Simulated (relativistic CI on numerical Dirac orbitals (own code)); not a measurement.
**Energy levels of Og⁺**

These numbers are calculated, not measured: Dirac-Coulomb-Breit CI, separate exchange-only KLI orbitals for each configuration, QED by a radiative potential, valence Slater integrals scaled by 0.85, P86 correlation energy added to each configuration (own radial code, finite nucleus).

Configuration list (outside the closed core [Rn] 5f14 6d10): 7s²7p⁵, 7s²7p⁴7d, 7s²7p⁴8s, 7s7p⁶, 7s²7p⁴8p, 7s²7p⁴9s, 7s²7p⁴8d, 7s²7p⁴9p, 7s²7p⁴10s, 7s²7p⁴7f, 7s²7p⁴6f, 7s²7p⁴9d, 7s²7p⁴5g, 7s²7p⁴10p, 7s²7p⁴8f, 7s7p⁵7d, 7s²7p³7d², 7s²7p²7d³, 7s²7p²7d²8s, 7s²7p²7d²8p, 7s²7p²7d²9s, 7s²7p²7d²8d, 7s²7p³6f², 7s²7p²6f²7d, 7s²7p²6f²8s, 7s²7p²6f²8p, 7s²7p²6f²9s, 7s²7p²6f²8d. Double excitations out of closed p, d and f shells are left out; levels of such configurations are missing from the list, as are those of other unlisted configurations, and high levels can miss mixing partners. These lack a partner that the ground configuration has and come out too high: 7s²7p⁴9p, 7s²7p⁴10s, 7s²7p⁴7f, 7s²7p⁴6f, 7s²7p⁴9d.

The lowest level is 7s²7p⁵ ²P°3/2, with 99 % of that term; Hund's rules for 7s²7p⁵ give ²P° with J = 3/2, in agreement.

| No. | Configuration | Term | J | E (cm⁻¹) | % | Next component (%) | Landé g | Lifetime (s) |
| --- | --- | --- | --- | --- | --- | --- | --- | --- |
| 1 | 7s²7p⁵ | ²P° | 3/2 | 0.0 | 99 | 1 7s²7p³7d² ²P° | 1.339 |  |
| 2 | 7s²7p⁴8s | ⁴P | 5/2 | 49326.3 | 70 | 29 ²D | 1.479 | 1.05e-08 |
| 3 | 7s²7p⁴8s | ²P | 3/2 | 53609.0 | 52 | 29 ²D | 1.218 | 1.64e-09 |
| 4 | 7s²7p⁴8s | ²S | 1/2 | 61061.9 | 60 | 25 ⁴P | 2.021 | 9.87e-10 |
| 5 | 7s²7p⁴8p | ⁴P° | 3/2 | 71899.7 | 33 | 25 ²P° | 1.487 | 6.17e-09 |
| 6 | 7s²7p⁴7d | ²D | 3/2 | 72153.8 | 36 | 35 ⁴D | 1.157 | 3.61e-07 |
| 7 | 7s²7p⁴7d | ⁴D | 7/2 | 72281.9 | 49 | 34 ²F | 1.298 |  |
| 8 | 7s²7p⁴7d | ⁴D | 5/2 | 72462.7 | 48 | 20 ²D | 1.266 | 1.12e-08 |
| 9 | 7s²7p⁴7d | ²P | 1/2 | 72543.1 | 65 | 19 ⁴D | 0.867 | 3.93e-06 |
| 10 | 7s²7p⁴8p | ²D° | 5/2 | 72625.3 | 36 | 27 ⁴D° | 1.219 | 7.11e-09 |
| 11 | 7s²7p⁴7d | ⁴F | 9/2 | 73191.6 | 69 | 30 ²G | 1.265 |  |
| 12 | 7s²7p⁴7d | ²F | 7/2 | 75506.0 | 50 | 31 ²G | 1.080 |  |
| 13 | 7s²7p⁴7d | ⁴P | 1/2 | 77760.5 | 45 | 30 ²S | 2.026 | 8.66e-10 |
| 14 | 7s²7p⁴7d | ²D | 3/2 | 79969.8 | 34 | 27 ⁴P | 1.242 | 4.48e-10 |
| 15 | 7s²7p⁴8p | ²P° | 1/2 | 80096.1 | 71 | 13 ⁴P° | 1.042 | 3.89e-09 |
| 16 | 7s²7p⁴8p | ²D° | 5/2 | 81512.2 | 50 | 40 ⁴P° | 1.339 | 2.65e-09 |
| 17 | 7s²7p⁴8p | ⁴D° | 7/2 | 81558.7 | 70 | 30 ²F° | 1.342 | 2.66e-09 |
| 18 | 7s²7p⁴7d | ²D | 5/2 | 81774.6 | 45 | 31 ²F | 1.153 | 4.83e-10 |
| 19 | 7s²7p⁴8p | ²P° | 1/2 | 82897.8 | 41 | 27 ²S° | 0.923 | 4.70e-09 |
| 20 | 7s²7p⁴8p | ²P° | 3/2 | 84620.0 | 52 | 23 ²D° | 1.338 | 4.20e-09 |
| 21 | 7s²7p⁴7d | ²D | 3/2 | 85740.5 | 51 | 21 ⁴F | 0.848 | 9.81e-10 |
| 22 | 7s²7p⁴7d | ²D | 5/2 | 86292.4 | 64 | 14 ⁴F | 1.186 | 5.32e-10 |
| 23 | 7s²7p⁵ | ²P° | 1/2 | 88010.2 | 81 | 7 7s²7p⁴8p ²P° | 0.699 | 2.54e-08 |
| 24 | 7s²7p⁴8p | ²P° | 3/2 | 92009.5 | 63 | 12 ⁴D° | 1.333 | 2.84e-09 |
| 25 | 7s²7p⁴9s | ⁴P | 5/2 | 92855.6 | 69 | 29 ²D | 1.474 | 5.06e-09 |
| 26 | 7s²7p⁴9s | ²P | 3/2 | 94138.0 | 52 | 27 ²D | 1.224 | 1.46e-09 |
| 27 | 7s²7p⁴6f | ⁴F° | 9/2 | 100512.7 | 44 | 39 ²G° | 1.218 | 2.39e-09 |
| 28 | 7s²7p⁴8d | ⁴D | 3/2 | 100625.3 | 31 | 29 ²D | 1.207 | 6.89e-09 |
| 29 | 7s²7p⁴8d | ²P | 1/2 | 100668.6 | 57 | 24 ⁴P | 1.046 | 7.02e-09 |
| 30 | 7s²7p⁴8d | ⁴D | 5/2 | 100672.5 | 44 | 20 ²D | 1.267 | 6.80e-09 |

Energies count from the lowest computed level; ° marks odd parity; lifetimes are radiative, by E1, M1, E2, M2, E3 decay to levels of this space only; some are left blank where a channel outside the calculation adds to the decay or the decay crosses a small, uncertain gap.

The mean weight of the leading LS term, summed over parents, in these 30 levels is 54 %, and that of the leading jj configuration (from the same eigenvectors) 86 %, so jj coupling describes them better and the LS labels are nominal.

Correlation outside the listed configurations is missing or only estimated: errors of thousands of cm⁻¹ between configurations and terms are usual at this charge. Rates and lifetimes follow the computed energies and can be off by large factors. The fine structure of a lone outer electron comes out too small, for d and f at times inverted, and misplaced configurations move strength between like terms.

LS names give the leading component of a level, which can be under half, so a name can repeat, a term be missing and a line seem to break the LS rules.

The calculation behind this took 15 s of wall time on one thread of Intel Xeon Platinum 8375C (Ice Lake). The host was shared with other jobs.
